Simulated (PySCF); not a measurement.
Species: B(OCMe2)F3, C3H6BF3O.
Z-matrix (Å and degrees, PBE0-D3(BJ)/def2-SVP geometry), rows numbered from 1:
```
B 
O   1  1.6756
C   2  1.2336  1  124.87
C   3  1.4868  2  118.20  1  -179.97
C   3  1.4868  2  122.34  1     0.30
H   4  1.1022  3  109.42  2   123.48
H   4  1.1023  3  109.07  2  -120.47
H   4  1.0960  3  110.96  2     1.25
H   5  1.1011  3  108.24  2    57.18
H   5  1.1010  3  108.38  2   -56.62
H   5  1.0956  3  112.41  2  -179.81
F   1  1.3633  2  103.31  3    60.02
F   1  1.3633  2  103.25  3   -59.05
F   1  1.3437  2  102.32  3  -179.42
```

The calculation used PySCF 2.14.0, PBE0-D3(BJ)/def2-SVP geometry optimisation, gas phase.

Masses are those of the commonest isotopes; rigid-rotor values at the optimised geometry. The values belong to one conformer.

Problem. What are A, B and C (MHz)?

Solution. Ia = 149.85, Ib = 368.16, Ic = 412.39 u·Å²; 505379 MHz·u·Å²/I gives A = 3373, B = 1373, C = 1225 MHz.

Problem. Classify the top.

Solution. An asymmetric top; Ray's κ = -0.863.

Problem. Is it planar, by Δ = Ic − Ia − Ib?

Solution. Not planar: Δ = Ic − Ia − Ib = -105.63 u·Å². For a rigid frame Δ = −2 Σ m c², so Σ m c² = 52.81 u·Å² lies off the ab plane: 3.12 from hydrogen and 49.70 from heavier atoms. The atom farthest from that plane is 1.15 Å away.

Problem. Give the other two planar moments, Paa and Pbb, and the rms extents of the mass along the axes.

Solution. Paa = Σ m a² = (Ib + Ic − Ia)/2 = 315.35 and Pbb = Σ m b² = (Ia + Ic − Ib)/2 = 97.04 u·Å². With the mass M = 126.05 u, the rms extents √(P/M) along a, b and c are 1.58, 0.88, 0.65 Å.

Problem. Give the coordinates in the principal-axis frame, origin at the centre of mass.

Solution. The sense of each axis is arbitrary; atoms in the order of the calculation.
| atom | mass (u) | a (Å) | b (Å) | c (Å) |
| --- | --- | --- | --- | --- |
| B1 | 11.009 | -1.097 | 0.043 | 0.001 |
| O2 | 15.995 | 0.429 | 0.736 | 0.000 |
| C3 | 12.000 | 1.489 | 0.106 | 0.002 |
| C4 | 12.000 | 2.762 | 0.874 | 0.001 |
| C5 | 12.000 | 1.532 | -1.380 | -0.002 |
| H6 | 1.008 | 3.372 | 0.574 | 0.869 |
| H7 | 1.008 | 3.344 | 0.606 | -0.896 |
| H8 | 1.008 | 2.569 | 1.953 | 0.021 |
| H9 | 1.008 | 0.978 | -1.739 | -0.883 |
| H10 | 1.008 | 0.964 | -1.746 | 0.868 |
| H11 | 1.008 | 2.556 | -1.769 | 0.004 |
| F12 | 18.998 | -1.109 | -0.688 | 1.151 |
| F13 | 18.998 | -1.099 | -0.710 | -1.136 |
| F14 | 18.998 | -1.901 | 1.119 | -0.015 |

Problem. List the rotational levels J(Ka,Kc) to J = 3 (cm⁻¹).

Solution. Above 0(0,0):
J = 1: 1(0,1) 0.0867, 1(1,1) 0.1534, 1(1,0) 0.1583
J = 2: 2(0,2) 0.2597, 2(1,2) 0.3218, 2(1,1) 0.3365, 2(2,1) 0.5367, 2(2,0) 0.5369
J = 3: 3(0,3) 0.5187, 3(1,3) 0.5743, 3(1,2) 0.6037, 3(2,2) 0.7967, 3(2,1) 0.7980, 3(3,1) 1.1426, 3(3,0) 1.1426

Problem. Predict some low-J microwave lines.

Solution. The dipole components are |μa| = 7.16 D, |μb| = 0.78 D, |μc| = 0.00 D; the mirror of this Cs structure is the ab plane, so μc vanishes by symmetry (the 0.01 D computed is a residue) and there are no c-type lines. Intensities carry the squares of the components, which stand as 1.00 : 0.01 (a : b). Some lines, for components of 0.1 D or more:

```csv
type,branch,"J(Ka,Kc)",MHz,lower level (cm⁻¹)
a,Q,"2(1,1) ← 2(1,2)",442,0.322
b,Q,"1(1,0) ← 1(0,1)",2147,0.087
b,Q,"2(1,1) ← 2(0,2)",2302,0.260
a,R,"1(0,1) ← 0(0,0)",2598,0.000
b,R,"2(0,2) ← 1(1,1)",3189,0.153
b,R,"1(1,1) ← 0(0,0)",4598,0.000
a,R,"2(1,2) ← 1(1,1)",5049,0.153
a,R,"2(0,2) ← 1(0,1)",5189,0.087
a,R,"2(1,1) ← 1(1,0)",5344,0.158
b,Q,"2(2,0) ← 2(1,1)",6007,0.337
b,Q,"2(2,1) ← 2(1,2)",6441,0.322
b,R,"2(1,2) ← 1(0,1)",7049,0.087
b,R,"2(2,1) ← 1(1,0)",11343,0.158
b,R,"2(2,0) ← 1(1,1)",11498,0.153
```

PBE0-D3(BJ)/def2-SVP frequencies: not computed here. No vibrational averaging or centrifugal distortion is included, and the geometry carries the error of its method. A rigid rotor knows nothing of internal rotation, which can split or shift real lines. Quadrupole hyperfine structure (11B) is left out.

Hardware: an Intel Xeon at 2.50 GHz with one thread, on a shared host. Cost: 4.8 min wall, 3.8 min CPU, 0.55 GiB resident at most. That covers the optimisation of the geometry.
